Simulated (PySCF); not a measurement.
Isomers of C8H11NO.

All values: PBE0/pcSseg-1 (PySCF) at GFN2-xTB geometries, gas phase, one conformer each.

Question: Rank by HOMO energy, highest first.
A. `[cH:1]1[cH:2][o:3][c:4]([N:5]2[CH2:6][CH2:7][CH2:8][CH2:9]2)[cH:10]1` with O3–C4–N5–C6 13°, C4–N5–C6–C7 170°, N5–C6–C7–C8 -36°, C6–C7–C8–C9 38°, C7–C8–C9–N5 -26°
B. `[CH3:1][CH2:2][CH2:3][c:4]1[cH:5][cH:6][n+:7]([O-:8])[cH:9][cH:10]1` with C1–C2–C3–C4 180°, C2–C3–C4–C5 89°
C. `[CH3:1][O:2][c:3]1[cH:4][cH:5][cH:6][c:7]([CH2:8][NH2:9])[cH:10]1` with C1–O2–C3–C4 2°, C6–C7–C8–N9 89°, C7–C8–N9–H 59° and -58°
D. `[NH2:1][C:2](=[O:3])[C:4]#[C:5][CH:6]1[CH2:7][CH2:8][CH2:9][CH2:10]1` with H–N1–C2–O3 0° and 179°, C5–C6–C7–C8 -157°, C6–C7–C8–C9 43°, C7–C8–C9–C10 -35°, C8–C9–C10–C6 14°
E. `[CH:1]#[C:2][CH2:3][C:4](=[O:5])[NH:6][C@H:7]([CH3:8])[CH:9]=[CH2:10]` with C2–C3–C4–O5 -149°, C3–C4–N6–C7 180°, C4–N6–C7–C8 -117°, N6–C7–C9–C10 129°
F. `[CH:1]#[C:2]/[C:3]([CH3:4])=[CH:5]/[C:6](=[O:7])[N:8]([CH3:9])[CH3:10]` with C3–C5–C6–O7 38°, C5–C6–N8–C9 7°

Answer: A (-5.05 eV), B (-6.08 eV), C (-6.45 eV), F (-6.94 eV), E (-7.24 eV), D (-7.37 eV).

Question: Rank by the highest IAO charge on any atom, lowest value first.
A. `[cH:1]1[cH:2][o:3][c:4]([N:5]2[CH2:6][CH2:7][CH2:8][CH2:9]2)[cH:10]1` with O3–C4–N5–C6 13°, C4–N5–C6–C7 170°, N5–C6–C7–C8 -36°, C6–C7–C8–C9 38°, C7–C8–C9–N5 -26°
B. `[CH:1]#[C:2]/[C:3]([CH3:4])=[CH:5]/[C:6](=[O:7])[N:8]([CH3:9])[CH3:10]` with C3–C5–C6–O7 38°, C5–C6–N8–C9 7°
C. `[CH3:1][O:2][c:3]1[cH:4][cH:5][cH:6][c:7]([CH2:8][NH2:9])[cH:10]1` with C1–O2–C3–C4 2°, C6–C7–C8–N9 89°, C7–C8–N9–H 59° and -58° (3-methoxybenzylamine)
D. `[CH3:1][CH:2]([CH3:3])[c:4]1[cH:5][cH:6][n+:7]([O-:8])[cH:9][cH:10]1` with C1–C2–C4–C5 -118°
E. `[CH3:1][C:2]1=[CH:3][CH2:4][CH:5]=[C:6]([C:7]([NH2:8])=[O:9])[CH2:10]1` with C5–C6–C7–N8 176°, C6–C7–N8–H -5° and -178°

Answer: C (+0.241 e), A (+0.270 e), D (+0.293 e), B (+0.404 e), E (+0.432 e).

Question: Rank by LUMO energy, highest first.
A. `[CH3:1][CH2:2][CH2:3][c:4]1[cH:5][cH:6][n+:7]([O-:8])[cH:9][cH:10]1` with C1–C2–C3–C4 180°, C2–C3–C4–C5 89°
B. `[CH3:1][C:2](=[O:3])[NH:4][C@:5]12[CH2:6][C@@H:7]3[C@H:8]([CH2:9]1)[C@H:10]23` with C1–C2–N4–C5 180°, C2–N4–C5–C6 -174°
C. `[CH:1]#[C:2]/[C:3]([CH3:4])=[CH:5]/[C:6](=[O:7])[N:8]([CH3:9])[CH3:10]` with C3–C5–C6–O7 38°, C5–C6–N8–C9 7°
D. `[CH3:1][C:2]1=[CH:3][CH2:4][CH:5]=[C:6]([C:7]([NH2:8])=[O:9])[CH2:10]1` with C5–C6–C7–N8 176°, C6–C7–N8–H -5° and -178°
E. `[NH2:1][C:2](=[O:3])[C:4]#[C:5][CH:6]1[CH2:7][CH2:8][CH2:9][CH2:10]1` with H–N1–C2–O3 0° and 179°, C5–C6–C7–C8 -157°, C6–C7–C8–C9 43°, C7–C8–C9–C10 -35°, C8–C9–C10–C6 14°
F. `[CH:1]#[C:2][CH2:3][C:4](=[O:5])[NH:6][C@H:7]([CH3:8])[CH:9]=[CH2:10]` with C2–C3–C4–O5 -149°, C3–C4–N6–C7 180°, C4–N6–C7–C8 -117°, N6–C7–C9–C10 129°

Answer: B (0.74 eV), F (0.05 eV), E (-0.49 eV), D (-0.64 eV), A (-0.97 eV), C (-1.40 eV).

All values together:

```csv
SMILES,μ (D),HOMO (eV),LUMO (eV),lowest IAO charge (e),highest IAO charge (e),lowest Hirshfeld charge (e),highest Hirshfeld charge (e)
CC1=CCC=C(C(N)=O)C1,3.85,-6.87,-0.64,-0.516 (O),+0.432 (C),-0.301 (O),+0.161 (C)
CCCc1cc[n+]([O-])cc1,4.70,-6.08,-0.97,-0.528 (O),+0.292 (N),-0.307 (O),+0.119 (N)
COc1cccc(CN)c1,2.64,-6.45,-0.22,-0.566 (N),+0.241 (H),-0.244 (N),+0.104 (H)
CC(=O)NC1=CCC=CC1,3.29,-6.18,0.04,-0.490 (O),+0.433 (C),-0.266 (O),+0.183 (C)
CC(=O)N[C@]12C[C@@H]3[C@H](C1)[C@@H]32,3.45,-6.98,0.74,-0.496 (O),+0.440 (C),-0.278 (O),+0.179 (C)
c1coc(N2CCCC2)c1,2.06,-5.05,0.99,-0.312 (C),+0.270 (C),-0.137 (C),+0.106 (C)
CC(C)c1cc[n+]([O-])cc1,4.68,-6.09,-0.97,-0.528 (O),+0.293 (N),-0.306 (O),+0.119 (N)
C=C[C@@H](C)Nc1ccoc1,1.67,-5.64,0.17,-0.437 (C),+0.256 (H),-0.132 (N),+0.119 (H)
C#CCC(=O)N[C@H](C)C=C,3.23,-7.24,0.05,-0.503 (O),+0.436 (C),-0.290 (O),+0.178 (C)
C=CC(=O)NCCC#CC,3.87,-7.19,-0.91,-0.518 (O),+0.418 (C),-0.290 (O),+0.162 (C)
NC(=O)C#CC1CCCC1,4.46,-7.37,-0.49,-0.505 (N),+0.437 (C),-0.293 (O),+0.171 (C)
C#C/C(C)=C/C(=O)N(C)C,3.47,-6.94,-1.40,-0.513 (O),+0.404 (C),-0.274 (O),+0.164 (C)
```

Conformers: `[CH3:1][C:2]1=[CH:3][CH2:4][CH:5]=[C:6]([C:7]([NH2:8])=[O:9])[CH2:10]1` with C5–C6–C7–N8 176°, C6–C7–N8–H -5° and -178°; `[CH3:1][CH2:2][CH2:3][c:4]1[cH:5][cH:6][n+:7]([O-:8])[cH:9][cH:10]1` with C1–C2–C3–C4 180°, C2–C3–C4–C5 89°; `[CH3:1][O:2][c:3]1[cH:4][cH:5][cH:6][c:7]([CH2:8][NH2:9])[cH:10]1` with C1–O2–C3–C4 2°, C6–C7–C8–N9 89°, C7–C8–N9–H 59° and -58°; `[CH3:1][C:2](=[O:3])[NH:4][C:5]1=[CH:6][CH2:7][CH:8]=[CH:9][CH2:10]1` with C1–C2–N4–C5 180°, C2–N4–C5–C6 180°; `[CH3:1][C:2](=[O:3])[NH:4][C@:5]12[CH2:6][C@@H:7]3[C@H:8]([CH2:9]1)[C@H:10]23` with C1–C2–N4–C5 180°, C2–N4–C5–C6 -174°; `[cH:1]1[cH:2][o:3][c:4]([N:5]2[CH2:6][CH2:7][CH2:8][CH2:9]2)[cH:10]1` with O3–C4–N5–C6 13°, C4–N5–C6–C7 170°, N5–C6–C7–C8 -36°, C6–C7–C8–C9 38°, C7–C8–C9–N5 -26°; `[CH3:1][CH:2]([CH3:3])[c:4]1[cH:5][cH:6][n+:7]([O-:8])[cH:9][cH:10]1` with C1–C2–C4–C5 -118°; `[CH2:1]=[CH:2][C@@H:3]([CH3:4])[NH:5][c:6]1[cH:7][cH:8][o:9][cH:10]1` with C1–C2–C3–C4 7°, C2–C3–N5–C6 165°, C3–N5–C6–C7 159°; `[CH:1]#[C:2][CH2:3][C:4](=[O:5])[NH:6][C@H:7]([CH3:8])[CH:9]=[CH2:10]` with C2–C3–C4–O5 -149°, C3–C4–N6–C7 180°, C4–N6–C7–C8 -117°, N6–C7–C9–C10 129°; `[CH2:1]=[CH:2][C:3](=[O:4])[NH:5][CH2:6][CH2:7][C:8]#[C:9][CH3:10]` with C1–C2–C3–O4 -1°, C2–C3–N5–C6 -174°, C3–N5–C6–C7 109°, N5–C6–C7–C8 60°; `[NH2:1][C:2](=[O:3])[C:4]#[C:5][CH:6]1[CH2:7][CH2:8][CH2:9][CH2:10]1` with H–N1–C2–O3 0° and 179°, C5–C6–C7–C8 -157°, C6–C7–C8–C9 43°, C7–C8–C9–C10 -35°, C8–C9–C10–C6 14°; `[CH:1]#[C:2]/[C:3]([CH3:4])=[CH:5]/[C:6](=[O:7])[N:8]([CH3:9])[CH3:10]` with C3–C5–C6–O7 38°, C5–C6–N8–C9 7°.

Timing: 12 timed runs behind this (PBE0/pcSseg-1 NMR shielding; inputs of 21 atoms) took 40 s to 3.1 min of wall time each (median 53 s), on one thread of various Arm Neoverse and Intel Xeon processors (where recorded). Some hosts were shared with other jobs.
